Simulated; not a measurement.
Isolated molecules relaxed with PBE0-D4/def2-TZVP; ΔE leaves out vibrations. CCSD(T)/CBS adds triple-zeta CCSD(T) − MP2 to the extrapolated MP2 energy (def2 sets, frozen cores). This one scheme is used for every species. DFT in def2-TZVPP. B3LYP here is the variant with VWN-RPA as its local correlation; programs differ in this. def2 core potentials past Kr. For Sn outer-core shells are correlated without core-valence functions, which leaves a few kJ/mol of doubt a bond.

Consider the substitution at a C–Sn bond: `N#[C][SnH2][F]` + `BO` → `BOC#N` + `[F][SnH3]`.

`N#[C][SnH2][F]`:

Cartesian coordinates in Å:
```
N -2.318 1.087 -0.597
C -1.297 0.621 -0.335
Sn 0.601 -0.146 0.150
F 0.330 -2.037 0.159
H 1.002 0.294 1.732
H 1.682 0.182 -1.108
```

`BO`:

Cartesian coordinates in Å:
```
B -0.290 0.305 0.004
O 0.634 -0.512 -0.539
H -0.822 1.083 -0.733
H -0.553 0.240 1.174
H 1.031 -1.116 0.094
```

`BOC#N`:

Cartesian coordinates in Å:
```
B -0.220 0.932 -0.278
O 0.213 -0.336 -0.616
C 0.329 -1.285 0.249
N 0.451 -2.169 0.977
H -0.499 1.165 0.855
H -0.273 1.694 -1.187
```

`[F][SnH3]`:

Cartesian coordinates in Å:
```
F -0.285 -1.015 -1.459
Sn 0.020 0.071 0.102
H -1.502 0.188 0.851
H 0.600 1.549 -0.506
H 1.167 -0.793 1.013
```

CCSD(T)/CBS gives +133.1 kJ/mol.

(1) Another level gave +129.1 kJ/mol. Which?
A. HF/def2-TZVPP
B. B3LYP/def2-TZVPP
C. SCS-MP2/def2-TZVPP
D. CCSD/def2-TZVPP

Largest T1 diagnostic among the species: 0.016.

Answers

(1) D. CCSD/def2-TZVPP 129.1, HF/def2-TZVPP 116.1, B3LYP 112.0, SCS-MP2/def2-TZVPP 133.6 kJ/mol.

From BLYP to BHLYP (50 % exact exchange), in def2-TZVPP and without D4, ΔE moves by +3.8 kJ/mol. Leaving LDA and LC-ωPBE aside and taking each functional with its dispersion term where it has one, the values, not all of them listed here, spread over 16.0 kJ/mol, from PBE-D4 to ωB97M-V. LDA lies −14.2 kJ/mol from PBE without D4. At CCSD(T), def2-SVP lies −14.1 kJ/mol from the extrapolated value and def2-TZVPP −2.8 kJ/mol.

CCSD(T)/CBS has its own doubt, a few kJ/mol and more with outer-core shells, so smaller differences from it don't rank the levels.

Wall-clock times of runs on species here (5 to 6 atoms): CCSD(T)/def2-SVP single point (4 runs), 0.3 to 3.5 s each on 2 threads; PBE-D4/def2-TZVPP single point (4 runs), 0.75 to 2.2 s each on 2 threads; LC-wPBE/def2-TZVPP single point (2 runs), 1.6 to 2.5 s each on 2 threads; wB97M-V/def2-TZVPP single point (4 runs), 2.7 to 8 s each on 2 threads; CCSD(T)/def2-TZVPP single point (4 runs), 2.5 to 22 s each on 2 threads, plus one NVIDIA H100 GPU for one of the runs; PBE0-D4/def2-TZVP vibrational analysis (4 runs), 13 to 59 s each on 2 threads. They ran on AMD EPYC 7R13 or Arm Neoverse V1 (where recorded). Some hosts and some GPUs were shared, so the times are rough. The program was a development build.
